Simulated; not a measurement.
A set of 12 reactions (redistribution), with CCSD(T)/CBS values in kJ/mol:

```
                                                                                                 reaction      ΔE
                         `[CH3][Sn]([CH3])([CH3])[CH3]` + `CB(N)S` → `[CH3][SnH]([CH3])[CH3]` + `CCB(N)S`    37.1
`[CH3][GeH]([F])[N]=C=O` + `[OH][Hf]([OH])([F])[F]` → `[CH3][GeH]([F])[F]` + `O=C=[N][Hf]([OH])([OH])[F]`    21.7
            `F[Si](F)([SeH])[SeH]` + `[CH3][Ga]([CH3])[F]` → `[CH3][Ga]([CH3])[SeH]` + `F[Si](F)(F)[SeH]`   -98.9
                                                  `BN(C)C=C` + `C=N[SiH2]Cl` → `BN=C` + `C=CN(C)[SiH2]Cl`    20.9
                                                   `CN[SiH](N)N` + `NC[SiH3]` → `N[SiH2]N` + `CN[SiH2]CN`    21.0
                              `[BH2][GeH2][CH2][SiH3]` + `C=C(F)BO` → `BC(=C)BO` + `[F][GeH2][CH2][SiH3]`  -162.1
                  `C[S][GaH][Cl]` + `CC[N](C)[SnH]([F])[Cl]` → `CC[N](C)[GaH][Cl]` + `C[S][SnH]([F])[Cl]`   -12.4
                                          `[NH2][GeH2][SiH2]O` + `BCO` → `O[SiH2]O` + `B[CH2][GeH2][NH2]`  -215.3
                                            `CN[SiH2]NC` + `O=[CH][SnH3]` → `CN[SiH2]C=O` + `C[NH][SnH3]`    58.5
                                      `C[SiH2][BH][ZnH]` + `COB[SiH3]` → `C[SiH2]OB[SiH3]` + `C[BH][ZnH]`  -191.5
                          `[NH2][W](=[O])(=[S])[Cl]` + `CO[Si]N` → `C[O][W]([NH2])(=[O])=[S]` + `N[Si]Cl`    19.8
                                            `[BH2][GaH][F]` + `[SiH3]B1CO1` → `BB1CO1` + `[F][GaH][SiH3]`   -34.7
```

Isolated molecules relaxed with PBE0-D4/def2-TZVP; ΔE leaves out vibrations. CCSD(T)/CBS adds triple-zeta CCSD(T) − MP2 to the extrapolated MP2 energy (def2 sets, frozen cores). This one scheme is used for every species. Functionals use def2-TZVPP. B3LYP here is the variant with VWN-RPA as its local correlation; programs differ in this. def2 core potentials past Kr. For Ga, Ge, Hf, Se, Sn, W outer-core shells are correlated without core-valence functions, which leaves a few kJ/mol of doubt a bond. Scalar relativity is left out up to krypton. One conformer a species, not always the lowest. Close contacts that the SMILES don't draw, and that count in the energies: O···B 1.68 Å in `BCO`.

Q: Give the mean, mean absolute and largest difference (level minus CCSD(T)/CBS, kJ/mol) for: PBE-D4, r2SCAN-D4, PBE0-D4, B3LYP-D4, ωB97M-V, r2SCAN, PBE0, B3LYP, MP2/def2-TZVPP, CCSD/def2-TZVPP, CCSD(T)/def2-TZVPP, HF/def2-QZVPP, MP2/def2-QZVPP, MP2/CBS(def2). (Estimate.)

A: the program gave:
```json
{"level": "PBE-D4", "mean": "4.5", "mean absolute": "12.6", "largest": "40.2"}
{"level": "r2SCAN-D4", "mean": "0.3", "mean absolute": "6.2", "largest": "15.0"}
{"level": "PBE0-D4", "mean": "2.2", "mean absolute": "8.2", "largest": "24.1"}
{"level": "B3LYP-D4", "mean": "-0.2", "mean absolute": "5.6", "largest": "-12.1"}
{"level": "ωB97M-V", "mean": "0.0", "mean absolute": "3.9", "largest": "9.8"}
{"level": "r2SCAN", "mean": "0.3", "mean absolute": "6.2", "largest": "15.0"}
{"level": "PBE0", "mean": "2.2", "mean absolute": "8.0", "largest": "23.6"}
{"level": "B3LYP", "mean": "-0.3", "mean absolute": "5.5", "largest": "10.9"}
{"level": "MP2/def2-TZVPP", "mean": "-1.5", "mean absolute": "4.4", "largest": "-13.2"}
{"level": "CCSD/def2-TZVPP", "mean": "-0.9", "mean absolute": "2.1", "largest": "-5.0"}
{"level": "CCSD(T)/def2-TZVPP", "mean": "0.3", "mean absolute": "1.7", "largest": "3.9"}
{"level": "HF/def2-QZVPP", "mean": "-7.8", "mean absolute": "10.3", "largest": "-37.9"}
{"level": "MP2/def2-QZVPP", "mean": "-1.9", "mean absolute": "4.8", "largest": "-14.4"}
{"level": "MP2/CBS(def2)", "mean": "-1.8", "mean absolute": "5.0", "largest": "-13.6"}
```

The largest T1 diagnostic in the set is 0.022, for `[NH2][W](=[O])(=[S])[Cl]` (customary mark 0.02).

CCSD(T)/CBS is a level of theory with its own doubt, and the functionals carry their triple-zeta basis error, so these figures describe this set and don't rank the functionals.

Wall-clock times of runs on species here (5 to 17 atoms): PBE-D4/def2-TZVPP single point (48 runs), 0.95 to 13 s each on 2 to 4 threads, plus one NVIDIA H100 GPU for 4 of the runs; r2SCAN-D4/def2-TZVPP single point (48 runs), 1.9 to 14 s each on 2 to 4 threads, plus one NVIDIA H100 GPU for 4 of the runs; B97M-V/def2-TZVPP single point (37 runs), 3.2 to 17 s each on 2 to 4 threads, plus one NVIDIA H100 GPU for 3 of the runs; MP2/def2-QZVPP single point (44 runs), 3.9 to 44 s each on 2 to 4 threads, plus one NVIDIA H100 GPU for 6 of the runs; CCSD(T)/def2-TZVPP single point (46 runs), 3.8 s to 20 min each on 2 to 4 threads, plus one NVIDIA H100 GPU for 7 of the runs; CCSD(T)/def2-QZVPP single point (2 runs), 12 s to 6.5 min each on 2 threads, plus one NVIDIA H100 GPU for one of the runs. They ran on various AMD EPYC, Arm Neoverse and Intel Xeon processors (where recorded). Some hosts and some GPUs were shared with other jobs. The program was a development build.
